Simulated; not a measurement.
Fr36+, 51 electrons, occupied as [Kr] 4d10 4f5. Method: Dirac Kohn-Sham, LDA (Slater exchange, Perdew-Wang correlation), spin-unpolarised, spherical densities, finite nucleus; open shells fill j = l - 1/2 first; Fermi nuclear charge, rms radius 5.6951 fm; computed with a radial shooting solver on a logarithmic mesh with Libxc functionals.

Spin-orbit splittings of the eigenvalues, e(l+1/2) - e(l-1/2), with zeta = 2 splitting/(2l+1) and mean radii in bohr:

shell  occ.  splitting (eV)  zeta (eV)  <r> j=l-1/2  <r> j=l+1/2
2p        6            2906       1937      0.05012      0.05967
3p        6           664.8      443.2       0.1501       0.1671
3d       10           138.8      55.52       0.1445       0.1496
4p        6           190.2      126.8       0.3332       0.3625
4d       10           37.85      15.14       0.3542       0.3625
4f        5           10.63      3.037       0.3378       0.3414
5p        0           70.88      47.26       0.6192       0.6588

Time and hardware: the run behind this took 0.12 s (wall time) on one thread (processor not recorded).
